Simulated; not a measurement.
The multiplicity was assumed; other spin states weren't computed. The geometry has C4v symmetry (within 0.05 Å) and had no frequency check at the DFT level, so a distortion to lower symmetry isn't ruled out.

Species: vanadyl phthalocyanine (charge 0, multiplicity 2).

Computed with PBE-D3(BJ)/def2-SVP. No frequencies were computed at this level.

Input:
```yaml
crystal:
  periodic: [false, false, false]
  atoms:
    - { symbol: V, position_ang: [0.000058, 0.000201, 0.416449] }
    - { symbol: N, position_ang: [1.927859, -0.000297, -0.034669] }
    - { symbol: N, position_ang: [2.358493, 2.357755, -0.035731] }
    - { symbol: C, position_ang: [2.72891, 1.099837, -0.029295] }
    - { symbol: C, position_ang: [2.728365, -1.100754, -0.029537] }
    - { symbol: C, position_ang: [4.122928, 0.701727, -0.038403] }
    - { symbol: C, position_ang: [4.12256, -0.703287, -0.038553] }
    - { symbol: C, position_ang: [5.309776, 1.417106, -0.042495] }
    - { symbol: C, position_ang: [5.308829, -1.41959, -0.042804] }
    - { symbol: C, position_ang: [6.490938, 0.695384, -0.046516] }
    - { symbol: C, position_ang: [6.490507, -0.698731, -0.046657] }
    - { symbol: H, position_ang: [5.300969, 2.495317, -0.040139] }
    - { symbol: H, position_ang: [5.299024, -2.497786, -0.040732] }
    - { symbol: H, position_ang: [7.435256, 1.219667, -0.047959] }
    - { symbol: H, position_ang: [7.434469, -1.22365, -0.048241] }
    - { symbol: N, position_ang: [0.000107, 1.928033, -0.034499] }
    - { symbol: N, position_ang: [-2.35793, 2.358851, -0.03524] }
    - { symbol: C, position_ang: [-1.09995, 2.72914, -0.02979] }
    - { symbol: C, position_ang: [1.100663, 2.72848, -0.029855] }
    - { symbol: C, position_ang: [-0.701753, 4.123137, -0.040225] }
    - { symbol: C, position_ang: [0.703267, 4.122695, -0.040186] }
    - { symbol: C, position_ang: [-1.417126, 5.309975, -0.04583] }
    - { symbol: C, position_ang: [1.419567, 5.308967, -0.045756] }
    - { symbol: C, position_ang: [-0.695385, 6.49113, -0.051181] }
    - { symbol: C, position_ang: [0.698736, 6.49065, -0.051164] }
    - { symbol: H, position_ang: [-2.495336, 5.3012, -0.04356] }
    - { symbol: H, position_ang: [2.49777, 5.299163, -0.043669] }
    - { symbol: H, position_ang: [-1.219625, 7.435466, -0.053838] }
    - { symbol: H, position_ang: [1.223666, 7.434607, -0.053923] }
    - { symbol: N, position_ang: [-1.927902, 0.000588, -0.035848] }
    - { symbol: N, position_ang: [-2.358718, -2.357585, -0.039112] }
    - { symbol: C, position_ang: [-2.728848, -1.099576, -0.032353] }
    - { symbol: C, position_ang: [-2.728589, 1.100976, -0.029453] }
    - { symbol: C, position_ang: [-4.122896, -0.701629, -0.04174] }
    - { symbol: C, position_ang: [-4.122789, 0.703369, -0.039404] }
    - { symbol: C, position_ang: [-5.309407, -1.417515, -0.0482] }
    - { symbol: C, position_ang: [-5.309363, 1.419188, -0.043058] }
    - { symbol: C, position_ang: [-6.490831, -0.696236, -0.051774] }
    - { symbol: C, position_ang: [-6.490781, 0.697876, -0.049122] }
    - { symbol: H, position_ang: [-5.300019, -2.495722, -0.048113] }
    - { symbol: H, position_ang: [-5.300167, 2.497389, -0.038788] }
    - { symbol: H, position_ang: [-7.434981, -1.220815, -0.055124] }
    - { symbol: H, position_ang: [-7.434919, 1.222491, -0.050231] }
    - { symbol: N, position_ang: [-0.000504, -1.927723, -0.036201] }
    - { symbol: N, position_ang: [2.357627, -2.358572, -0.035658] }
    - { symbol: C, position_ang: [1.099631, -2.728757, -0.030172] }
    - { symbol: C, position_ang: [-1.100891, -2.728325, -0.032218] }
    - { symbol: C, position_ang: [0.701608, -4.12279, -0.03997] }
    - { symbol: C, position_ang: [-0.703395, -4.122537, -0.041365] }
    - { symbol: C, position_ang: [1.417221, -5.30948, -0.043922] }
    - { symbol: C, position_ang: [-1.419475, -5.308934, -0.046626] }
    - { symbol: C, position_ang: [0.695704, -6.490763, -0.048965] }
    - { symbol: C, position_ang: [-0.69841, -6.490503, -0.050258] }
    - { symbol: H, position_ang: [2.495427, -5.30039, -0.040688] }
    - { symbol: H, position_ang: [-2.497679, -5.29942, -0.045452] }
    - { symbol: H, position_ang: [1.220132, -7.434999, -0.050285] }
    - { symbol: H, position_ang: [-1.223174, -7.434547, -0.05253] }
    - { symbol: O, position_ang: [0.000775, 0.000146, 1.940427] }
basis:
  gaussian: { orbitals: def2-svp }
hamiltonian:
  xc: pbe
  dispersion: d3bj
relax:
  max_steps: 150
  f_tol: 0.02
scf:
  lower_state_search: light
magnetization:
  spin_polarized: true
  initial_magnetization: 1
```

Output:

```
Functional definition: PBE
7885 factors; their error is unknown
mean field evaluation 1: about -72944.3707 eV, gradient 1.1e2 eV
mean field evaluation 2: about -72041.2910 eV, gradient 4.0e2 eV
mean field evaluation 4: about -72667.2304 eV, gradient 2.7e2 eV
mean field evaluation 8: about -73005.2477 eV, gradient 1.9e1 eV
mean field evaluation 16: about -73006.3895 eV, gradient 5.1e-3 eV
mean field evaluation 32: about -73003.2492 eV, gradient 6.4e0 eV
mean field evaluation 64: about -73005.1470 eV, gradient 5.0e0 eV
mean field -73006.38953448 eV, -2682.9353298840 hartree, gradient 3.4e-5 eV, S^2 0.756073; 4 other end points of the search recorded, 0 dependent functions left out
reference -73006.38964084 eV, -2682.9353337926 hartree; 148, 147 occupied and 537, 538 virtual orbitals, 7885 factors
relax step   1: F+E_penalty+E_count = -73009.12167387 eV  Δ(F+E_penalty+E_count) = +0.000e0 eV  max|allowed force component| = 3.247e0 eV/Å  Δτ_max = 0.0000 Å  (297 SCF iters, accepted)
these checks for a lower state are left out or cut short: starts, cluster_reference, orbital_swaps, neighbouring_geometries, increment
7885 factors; their error is unknown
mean field -73007.14394718 eV, -2682.9630540395 hartree, gradient 2.9e-5 eV, S^2 0.757462; 0 other end points of the search recorded, 0 dependent functions left out
reference -73007.14405581 eV, -2682.9630580314 hartree; 148, 147 occupied and 537, 538 virtual orbitals, 7885 factors
relax step   2: F+E_penalty+E_count = -73009.86980545 eV  Δ(F+E_penalty+E_count) = -7.481e-1 eV  max|allowed force component| = 1.175e0 eV/Å  Δτ_max = 0.1150 Å  (49 SCF iters, accepted)
these checks for a lower state are left out or cut short: starts, cluster_reference, orbital_swaps, neighbouring_geometries, increment
7885 factors; their error is unknown
mean field -73007.21145278 eV, -2682.9655348243 hartree, gradient 2.9e-5 eV, S^2 0.758073; 0 other end points of the search recorded, 0 dependent functions left out
reference -73007.21156229 eV, -2682.9655388486 hartree; 148, 147 occupied and 537, 538 virtual orbitals, 7885 factors
relax step   3: F+E_penalty+E_count = -73009.93380032 eV  Δ(F+E_penalty+E_count) = -6.399e-2 eV  max|allowed force component| = 6.313e-1 eV/Å  Δτ_max = 0.1398 Å  (48 SCF iters, accepted)
these checks for a lower state are left out or cut short: starts, cluster_reference, orbital_swaps, neighbouring_geometries, increment
7885 factors; their error is unknown
mean field -73007.23488338 eV, -2682.9663958830 hartree, gradient 9.5e-6 eV, S^2 0.758417; 0 other end points of the search recorded, 0 dependent functions left out
reference -73007.23499329 eV, -2682.9663999223 hartree; 148, 147 occupied and 537, 538 virtual orbitals, 7885 factors
relax step   4: F+E_penalty+E_count = -73009.95593878 eV  Δ(F+E_penalty+E_count) = -2.214e-2 eV  max|allowed force component| = 4.267e-2 eV/Å  Δτ_max = 0.0344 Å  (48 SCF iters, accepted)
these checks for a lower state are left out or cut short: starts, cluster_reference, orbital_swaps, neighbouring_geometries, increment
7885 factors; their error is unknown
mean field evaluation 96: about -73007.7944 eV, gradient 3.4e-2 eV
mean field -73007.23843903 eV, -2682.9665265508 hartree, gradient 2.2e-5 eV, S^2 0.758480; 0 other end points of the search recorded, 0 dependent functions left out
reference -73007.23854906 eV, -2682.9665305944 hartree; 148, 147 occupied and 537, 538 virtual orbitals, 7885 factors
relax step   5: F+E_penalty+E_count = -73009.95891487 eV  Δ(F+E_penalty+E_count) = -2.976e-3 eV  max|allowed force component| = 6.669e-2 eV/Å  Δτ_max = 0.0355 Å  (45 SCF iters, accepted)
these checks for a lower state are left out or cut short: starts, cluster_reference, orbital_swaps, neighbouring_geometries, increment
7885 factors; their error is unknown
mean field -73007.24088506 eV, -2682.9666164408 hartree, gradient 2.1e-5 eV, S^2 0.758496; 0 other end points of the search recorded, 0 dependent functions left out
reference -73007.24099527 eV, -2682.9666204908 hartree; 148, 147 occupied and 537, 538 virtual orbitals, 7885 factors
relax step   6: F+E_penalty+E_count = -73009.96073708 eV  Δ(F+E_penalty+E_count) = -1.822e-3 eV  max|allowed force component| = 6.691e-2 eV/Å  Δτ_max = 0.0502 Å  (44 SCF iters, accepted)
these checks for a lower state are left out or cut short: starts, cluster_reference, orbital_swaps, neighbouring_geometries, increment
7885 factors; their error is unknown
mean field -73007.24115117 eV, -2682.9666262199 hartree, gradient 2.0e-5 eV, S^2 0.758460; 0 other end points of the search recorded, 0 dependent functions left out
reference -73007.24126140 eV, -2682.9666302708 hartree; 148, 147 occupied and 537, 538 virtual orbitals, 7885 factors
relax step   7: F+E_penalty+E_count = -73009.96102535 eV  Δ(F+E_penalty+E_count) = -2.883e-4 eV  max|allowed force component| = 1.640e-2 eV/Å  Δτ_max = 0.0159 Å  (45 SCF iters, accepted)
7885 factors; their error is unknown
mean field evaluation 128: about -73007.4149 eV, gradient 6.3e0 eV
mean field evaluation 160: about -73007.1863 eV, gradient 3.1e0 eV
mean field -73007.24115117 eV, -2682.9666262199 hartree, gradient 3.3e-5 eV, S^2 0.758460; 5 other end points of the search recorded, 0 dependent functions left out
reference -73007.24126140 eV, -2682.9666302708 hartree; 148, 147 occupied and 537, 538 virtual orbitals, 7885 factors
Total energy: -73009.96113558 eV, -2683.0665838035 hartree
Atom 0 at    -0.000231    -0.000040     0.703719 Å, force     0.000091     0.000140     0.014016 eV/Å
Atom 1 at     1.973512    -0.000429     0.145165 Å, force     0.000640    -0.000087     0.001274 eV/Å
Atom 2 at     2.395964     2.394947     0.074179 Å, force     0.015659     0.015735    -0.000685 eV/Å
Atom 3 at     2.780233     1.123855     0.085842 Å, force    -0.005011    -0.011295     0.001030 eV/Å
Atom 4 at     2.779767    -1.125058     0.085843 Å, force    -0.005453     0.011497     0.000964 eV/Å
Atom 5 at     4.178989     0.707548     0.000753 Å, force     0.002345     0.002613     0.000712 eV/Å
Atom 6 at     4.178694    -0.709343     0.000761 Å, force     0.002421    -0.002569     0.000659 eV/Å
Atom 7 at     5.375961     1.433861    -0.083268 Å, force    -0.000731    -0.000558    -0.006306 eV/Å
Atom 8 at     5.375363    -1.436156    -0.083247 Å, force    -0.000787     0.000527    -0.006238 eV/Å
Atom 9 at     6.572749     0.706411    -0.161468 Å, force    -0.001417     0.000436     0.001407 eV/Å
Atom 10 at     6.572455    -0.709207    -0.161446 Å, force    -0.001407    -0.000419     0.001266 eV/Å
Atom 11 at     5.360864     2.533399    -0.086485 Å, force     0.000431    -0.001242     0.002362 eV/Å
Atom 12 at     5.359805    -2.535688    -0.086447 Å, force     0.000449     0.001250     0.002365 eV/Å
Atom 13 at     7.532024     1.242423    -0.224934 Å, force    -0.004735    -0.000967     0.000873 eV/Å
Atom 14 at     7.531507    -1.245619    -0.224896 Å, force    -0.004736     0.000971     0.000868 eV/Å
Atom 15 at     0.000394     1.973526     0.144499 Å, force    -0.000097     0.000629     0.001329 eV/Å
Atom 16 at    -2.394963     2.395937     0.072631 Å, force    -0.015796     0.015770    -0.000650 eV/Å
Atom 17 at    -1.123878     2.780216     0.084436 Å, force     0.011357    -0.005290     0.000869 eV/Å
Atom 18 at     1.125031     2.779762     0.085150 Å, force    -0.011323    -0.005302     0.001027 eV/Å
Atom 19 at    -0.707562     4.178923    -0.001271 Å, force    -0.002612     0.002294     0.000730 eV/Å
Atom 20 at     0.709329     4.178642    -0.000821 Å, force     0.002510     0.002368     0.000680 eV/Å
Atom 21 at    -1.433882     5.375826    -0.086164 Å, force     0.000542    -0.000844    -0.006187 eV/Å
Atom 22 at     1.436137     5.375281    -0.085262 Å, force    -0.000464    -0.000670    -0.006266 eV/Å
Atom 23 at    -0.706436     6.572585    -0.164790 Å, force    -0.000348    -0.001304     0.001325 eV/Å
Atom 24 at     0.709182     6.572312    -0.164349 Å, force     0.000421    -0.001446     0.001327 eV/Å
Atom 25 at    -2.533418     5.360684    -0.089697 Å, force     0.001246     0.000490     0.002335 eV/Å
Atom 26 at     2.535671     5.359766    -0.088125 Å, force    -0.001243     0.000386     0.002379 eV/Å
Atom 27 at    -1.242443     7.531816    -0.228937 Å, force     0.000955    -0.004712     0.000861 eV/Å
Atom 28 at     1.245597     7.531334    -0.228175 Å, force    -0.000936    -0.004629     0.000884 eV/Å
Atom 29 at    -1.973599     0.000384     0.143919 Å, force    -0.000870    -0.000063     0.001295 eV/Å
Atom 30 at    -2.395992    -2.394976     0.072812 Å, force    -0.016241    -0.016198    -0.000734 eV/Å
Atom 31 at    -2.780309    -1.123905     0.084201 Å, force     0.005570     0.011743     0.000928 eV/Å
Atom 32 at    -2.779798     1.125016     0.084066 Å, force     0.005429    -0.011476     0.001012 eV/Å
Atom 33 at    -4.179009    -0.707576    -0.001728 Å, force    -0.002376    -0.002435     0.000652 eV/Å
Atom 34 at    -4.178670     0.709317    -0.001855 Å, force    -0.002530     0.002811     0.000787 eV/Å
Atom 35 at    -5.375979    -1.433820    -0.086349 Å, force     0.000529     0.000434    -0.006320 eV/Å
Atom 36 at    -5.375248     1.436195    -0.086629 Å, force     0.000966    -0.000618    -0.006212 eV/Å
Atom 37 at    -6.572688    -0.706309    -0.165284 Å, force     0.001569    -0.000510     0.001150 eV/Å
Atom 38 at    -6.572332     0.709310    -0.165451 Å, force     0.001268     0.000334     0.001514 eV/Å
Atom 39 at    -5.360973    -2.533360    -0.089457 Å, force    -0.000358     0.001250     0.002414 eV/Å
Atom 40 at    -5.359601     2.535726    -0.089907 Å, force    -0.000504    -0.001252     0.002312 eV/Å
Atom 41 at    -7.531947    -1.242285    -0.229228 Å, force     0.004648     0.000932     0.000875 eV/Å
Atom 42 at    -7.531327     1.245759    -0.229499 Å, force     0.004836    -0.001016     0.000850 eV/Å
Atom 43 at    -0.000462    -1.973578     0.144522 Å, force    -0.000095    -0.000849     0.001190 eV/Å
Atom 44 at     2.394935    -2.395973     0.074150 Å, force     0.015955    -0.015985    -0.000694 eV/Å
Atom 45 at     1.123847    -2.780266     0.085122 Å, force    -0.011545     0.005470     0.001071 eV/Å
Atom 46 at    -1.125076    -2.779809     0.084516 Å, force     0.011738     0.005456     0.001056 eV/Å
Atom 47 at     0.707573    -4.178968    -0.000863 Å, force     0.002711    -0.002505     0.000704 eV/Å
Atom 48 at    -0.709320    -4.178687    -0.001227 Å, force    -0.002533    -0.002434     0.000673 eV/Å
Atom 49 at     1.433939    -5.375874    -0.085382 Å, force    -0.000567     0.000849    -0.006246 eV/Å
Atom 50 at    -1.436073    -5.375331    -0.086107 Å, force     0.000499     0.000569    -0.006346 eV/Å
Atom 51 at     0.706544    -6.572635    -0.164474 Å, force     0.000402     0.001366     0.001407 eV/Å
Atom 52 at    -0.709073    -6.572364    -0.164825 Å, force    -0.000514     0.001532     0.001314 eV/Å
Atom 53 at     2.533478    -5.360737    -0.088298 Å, force    -0.001255    -0.000451     0.002359 eV/Å
Atom 54 at    -2.535605    -5.359825    -0.089603 Å, force     0.001243    -0.000360     0.002406 eV/Å
Atom 55 at     1.242594    -7.531864    -0.228363 Å, force    -0.001015     0.004822     0.000874 eV/Å
Atom 56 at    -1.245456    -7.531384    -0.228990 Å, force     0.000972     0.004713     0.000891 eV/Å
Atom 57 at    -0.000789    -0.000094     2.276814 Å, force     0.000098     0.000098    -0.016396 eV/Å
Dipole moment:     0.000138     0.000032    -0.451522 e Å
```

Cost: around 28 core-minutes (rough).
